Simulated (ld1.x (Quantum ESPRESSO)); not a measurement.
**Scattering properties, TM potential for nobelium**

ld1.x (Quantum ESPRESSO) 7.5 input, shortened:

```
&input
   title='No', zed=102., rel=2, dft='BLYP', iswitch=3,
   config='[Rn] 5f14 6d-2 7s2 7p0', rel_dist='average'
 /
 &inputp
   pseudotype=2, tm=.true., lloc=1,
   nlcc=.true.
 /
4
7S  1  0   2.00   0.00  3.25  3.25  0.0
6D  3  2  -2.00   0.05  3.15  3.15  0.0
5F  4  3  14.00   0.00  1.25  1.25  0.0
7P  2  1   0.00   0.00  4.20  4.20  0.0
 &test
   configts(1)='5f14 7s2 7p0'
 /
```

Open shells are filled in proportion to 2j + 1 (rel_dist='average').

The phase is arctan(r·u′/u) with u = r·R(r), unwrapped; energies in Ry, scanned from -2 to 5 Ry. A pole is an energy at which the radial function vanishes at the test radius. The pseudo phase is shifted by a multiple of π to meet the all-electron one at the reference energy, and phase errors are pseudo minus all-electron; the curves can meet again beyond the range given. Levels narrower than the energy grid can be missing from the lists of poles. n/a: not evaluated, since a narrow level or a reset projector energy made the automatic matching unsafe.

For each channel, where are the poles, and over which energies does the pseudopotential scatter like the atom?

```json
{"channel": "s", "radius (bohr)": "4.57", "reference energy (Ry)": "-0.30", "poles, all-electron": "0.02, 2.59", "poles, pseudo": "0.01, 1.60, 3.85", "unbroken range about the reference energy with phases within 0.05 rad": "below 0.6", "phase error 1 Ry above the reference energy (rad)": "-0.086"}
{"channel": "p1/2", "radius (bohr)": "4.57", "reference energy (Ry)": "-0.09", "poles, all-electron": "0.51, 3.25", "poles, pseudo": "0.69, 2.72", "unbroken range about the reference energy with phases within 0.05 rad": "not even at the reference energy", "phase error 1 Ry above the reference energy (rad)": "+0.057"}
{"channel": "p3/2", "radius (bohr)": "4.57", "reference energy (Ry)": "-0.04", "poles, all-electron": "0.88, 3.90", "poles, pseudo": "0.69, 2.72", "unbroken range about the reference energy with phases within 0.05 rad": "n/a", "phase error 1 Ry above the reference energy (rad)": "n/a"}
{"channel": "d3/2", "radius (bohr)": "4.57", "reference energy (Ry)": "0.05", "poles, all-electron": "0.16, 2.03", "poles, pseudo": "0.16, 2.55", "unbroken range about the reference energy with phases within 0.05 rad": "below 0.5", "phase error 1 Ry above the reference energy (rad)": "+0.834"}
{"channel": "d5/2", "radius (bohr)": "4.57", "reference energy (Ry)": "0.05", "poles, all-electron": "0.23, 2.14", "poles, pseudo": "0.24, 2.68", "unbroken range about the reference energy with phases within 0.05 rad": "below 0.6", "phase error 1 Ry above the reference energy (rad)": "+0.938"}
{"channel": "f5/2", "radius (bohr)": "4.57", "reference energy (Ry)": "-0.49", "poles, all-electron": "1.57, 4.07", "poles, pseudo": "2.11", "unbroken range about the reference energy with phases within 0.05 rad": "below 0.3", "phase error 1 Ry above the reference energy (rad)": "+0.179"}
{"channel": "f7/2", "radius (bohr)": "4.57", "reference energy (Ry)": "-0.32", "poles, all-electron": "-0.31, 1.59, 4.12", "poles, pseudo": "-0.31, 2.13", "unbroken range about the reference energy with phases within 0.05 rad": "below 0.3", "phase error 1 Ry above the reference energy (rad)": "+0.528"}
```

Phases in the p1/2 channel:

```
E (Ry)  all-electron  pseudo
 -2.00         1.407   1.407
 -1.76         1.394   1.395
 -1.52         1.378   1.379
 -1.28         1.356   1.359
 -1.04         1.326   1.331
 -0.80         1.278   1.289
 -0.56         1.188   1.216
 -0.32         0.945   1.056
 -0.08        -0.258   0.473
  0.16        -1.295  -0.971
  0.40        -1.517  -1.401
  0.64        -1.619  -1.548
  0.88        -1.699  -1.641
  1.12        -1.792  -1.737
  1.36        -1.964  -1.915
  1.60        -2.537  -2.750
  1.84        -3.960  -4.267
  2.08        -4.403  -4.533
  2.32        -4.543  -4.628
  2.56        -4.613  -4.683
  2.80        -4.657  -4.725
  3.04        -4.689  -4.764
  3.28        -4.716  -4.810
  3.52        -4.741  -4.878
  3.76        -4.766  -5.031
  4.00        -4.794  -5.800
  4.24        -4.831  -7.388
  4.48        -4.886  -7.651
  4.72        -4.991  -7.738
  4.96        -5.295  -7.785
```

Cost: the run behind this needed 4 s on one thread (processor not recorded).
